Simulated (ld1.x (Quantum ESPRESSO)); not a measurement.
Building the ultrasoft potential for W (Z = 74) (PBEsol, non-relativistic).

ld1.x (Quantum ESPRESSO) 7.5 input, shortened:

```
&input
   title='W', zed=74., rel=0, dft='PBESOL', iswitch=3,
   config='[Xe] 4f14 5d4 5f-2 6s2 6p0'
 /
 &inputp
   pseudotype=3, tm=.true., lloc=-1, rcloc=2.45,
   nlcc=.true., new_core_ps=.true.
 /
7
6S  1  0   2.00   0.00  2.25  2.75  0.0
6S  1  0   0.00   0.40  2.25  2.75  0.0
6P  2  1   0.00   0.00  2.70  3.20  0.0
6P  2  1   0.00   0.50  2.70  3.20  0.0
5D  3  2   4.00   0.00  1.95  2.50  0.0
5D  3  2   0.00  -0.10  1.95  2.50  0.0
5F  4  3  -2.00  -0.05  2.15  2.70  0.0
 &test
   configts(1)='5d4 6s2 6p0'
 /
```

All-electron outer shells of the reference configuration (PBEsol, non-relativistic, ld1.x):

```tsv
shell	level (eV)	outermost node (bohr)	outermost maximum (bohr)
4f	-41.95	–	0.42
5p	-40.78	0.59	1.13
5d	-5.84	0.63	1.47
6s	-4.78	1.41	2.95
6p	-1.47	1.59	3.84
```

Is a potential produced?

No. ld1.x (Quantum ESPRESSO) 7.5 stopped with "run_pseudo: Errors in PS-KS equation": the pseudo-atom solver did not find the valence states with the expected number of nodes, which is the usual sign of a ghost state. Before that it printed "Warning: n=1, l=0 expected 0 nodes, found 1".

Timing: the calculation behind this lasted 0.54 s of wall time on one thread (processor not recorded).
